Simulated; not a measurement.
Input (wB97X-V/def2-TZVPD):

Input:
```yaml
crystal:
  periodic: [false, false, false]
  atoms:
    - {symbol: Ca, position_ang: [-0.00000000, -0.00000000, -0.52111138]}
    - {symbol: O, position_ang: [0.00000000, 0.00000000, 1.30277845]}
basis:
  gaussian:
    orbitals: def2-TZVPD
hamiltonian:
  xc: {name: wB97X-V}
total_charge: -1
magnetization: {spin_polarized: true, initial_magnetization: 1}
```

End of the output:

```
integrals: 0.03 GiB planned
558 factors; their error is unknown
integrals: 0.06 GiB planned
170 factors; integrals over basis functions are off by at most 1.3e-4 eV
mean field: 0.38 GiB planned
mean field evaluation 1: about -20478.9798 eV, gradient 2.4e1 eV
mean field evaluation 2: about -20473.9209 eV, gradient 4.8e1 eV
mean field evaluation 4: about -20481.6059 eV, gradient 2.3e0 eV
mean field evaluation 8: about -20482.1446 eV, gradient 1.1e0 eV
mean field evaluation 16: about -20482.2646 eV, gradient 7.0e-2 eV
mean field -20482.26460351 eV, -752.7093408015 hartree, gradient 5.7e-5 eV, S^2 0.751601; 1 other end points of the search recorded, 0 dependent functions left out
reference -20482.26460425 eV, -752.7093408284 hartree; 15, 14 occupied and 61, 62 virtual orbitals, 558 factors
Total energy: -20482.26460425 eV, -752.7093408284 hartree
```
